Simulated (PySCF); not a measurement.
C₂H₅BClN. Atoms are numbered in the order given.

```xyz
10

B     -0.0953     0.2384     0.0558
Cl     1.3071     0.1457     1.1562
C     -0.1179    -0.6663    -1.2153
C     -1.2437    -1.1247    -1.7777
H      0.8393    -0.9861    -1.6449
H     -1.2382    -1.7838    -2.6523
H     -2.2326    -0.8768    -1.3740
N     -1.1274     1.1132     0.3842
H     -1.1275     1.6705     1.2280
H     -1.9230     1.2614    -0.2221
```

Coordinates come from a PBE0-D3(BJ)/def2-SVP optimisation. The structure was generated by enumeration, and PubChem lists no compound with its InChIKey, so it may never have been made. Other conformers were not sampled.

Level of theory: PBE/def2-TZVP (PySCF).

Atomic charges (e):

```csv
atom,meta-Löwdin,IAO,Mulliken
B1,0.12,…,0.20
Cl2,-0.13,…,-0.20
C3,-0.20,-0.27,-0.18
C4,-0.22,-0.27,-0.23
H5,0.13,…,0.11
H6,0.12,0.15,0.12
H7,0.11,0.14,0.10
N8,-0.42,-0.54,-0.39
H9,0.25,…,0.24
H10,0.25,…,0.23
```

Fill in the missing entries. (An estimate is asked for; the answer gives what the named calculation found.)


- B1, IAO: 0.19
- Cl2, IAO: -0.12
- H5, IAO: 0.16
- H9, IAO: 0.28
- H10, IAO: 0.28

Computed Mayer and Wiberg (Löwdin basis) orders of the bonds:
| bond | Mayer | Wiberg |
|---|---|---|
| B1–Cl2 | 1.22 | 2.03 |
| B1–C3 | 1.04 | 1.22 |
| C3–C4 | 1.88 | 2.11 |
| C3–H5 | 0.93 | 0.80 |
| C4–H6 | 0.95 | 0.89 |
| C4–H7 | 0.95 | 0.88 |
| B1–N8 | 1.41 | 1.87 |
| N8–H9 | 0.90 | 0.89 |
| N8–H10 | 0.91 | 0.89 |
